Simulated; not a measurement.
InH2(OEt) (C₂H₇InO). The state is a singlet with charge 0. Geometry PBE-D4/def2-SVP, basis def2-TZVP.

```
run  HOMO (eV)  LUMO (eV)
  A      -5.99      -1.95
  B      -5.76      -2.22
  C      -7.11      -1.54
  D      -5.69      -2.11
  E      -6.92      -1.81
```

In the def2 sets In takes a core potential; there is no spin–orbit coupling. B3LYP takes the VWN-RPA correlation. Another isomer (singlet) lies 0.94 eV lower at PBE0-D4/def2-TZVP; other spin states weren't run for this one.

Q: The runs used B3LYP, PBE, PBE0, r2SCAN, revPBE. Estimate which is which.

A: A r2SCAN (0 % exact exchange); B PBE (0 % exact exchange); C PBE0 (25 % exact exchange); D revPBE (0 % exact exchange); E B3LYP (20 % exact exchange). Exact exchange lowers occupied and raises empty levels; among semilocal functionals meta-GGAs tend to open the gap a little, and such runs are hard to tell apart. The gap grows from 3.55 eV (PBE) to 5.58 eV (PBE0).

Run times: 5 timed runs behind this (inputs of 11 atoms) took 2.4 to 4.4 s of wall time each (median 3.4 s), on 2 threads of Intel Xeon Platinum 8488C. The hosts were shared, and the program was a development build.
